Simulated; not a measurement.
All-electron atom: Tb V in [Xe] 4f5 6s2 (not the ground configuration).

Calculated with a radial shooting solver on a logarithmic mesh with Libxc functionals: Dirac Kohn-Sham, PBE, spin-unpolarised, spherical densities, point nucleus; open shells fill j = l - 1/2 first.

Energy parts (eV):
part                      energy
total                 -318740.42
kinetic                348719.95
electron-nucleus      -780057.48
Hartree                119505.78
exchange-correlation    -6908.68

Orbitals (lengths in bohr, moments of r in powers of bohr; r(90%) holds 90 % of the orbital's charge):
orbital  occ.  eigenvalue (eV)  r(90%)
1s1/2       2        -51884.26  0.0389
2s1/2       2        -8664.824   0.142
2p1/2       2        -8236.838   0.125
2p3/2       4        -7490.525   0.134
3s1/2       2        -1989.489   0.351
3p1/2       2        -1803.654   0.344
3p3/2       4        -1649.668   0.362
3d3/2       4        -1329.778   0.334
3d5/2       6        -1296.227   0.340
4s1/2       2        -459.4300   0.771
4p1/2       2        -386.3356   0.795
4p3/2       4        -351.2099   0.836
4d3/2       4        -230.5447   0.904
4d5/2       6        -224.0576   0.918
5s1/2       2        -108.3320    1.73
5p1/2       2         -85.7743    1.89
5p3/2       4         -79.5546    1.99
4f5/2       5         -79.1509    1.16
4f7/2       0         -78.1117    1.17
6s1/2       2         -37.5158    3.69

The highest occupied level is 6s1/2 at -37.516 eV. The configuration is held as typed, so some empty levels lie below it. Summed over all electrons, <r^2> = 42.68 bohr^2, which gives a Langevin (diamagnetic) susceptibility term of -33.8 x 10^-6 cm^3/mol.

Run time: the calculation behind this needed 0.16 s (wall time) on one thread (processor not recorded).
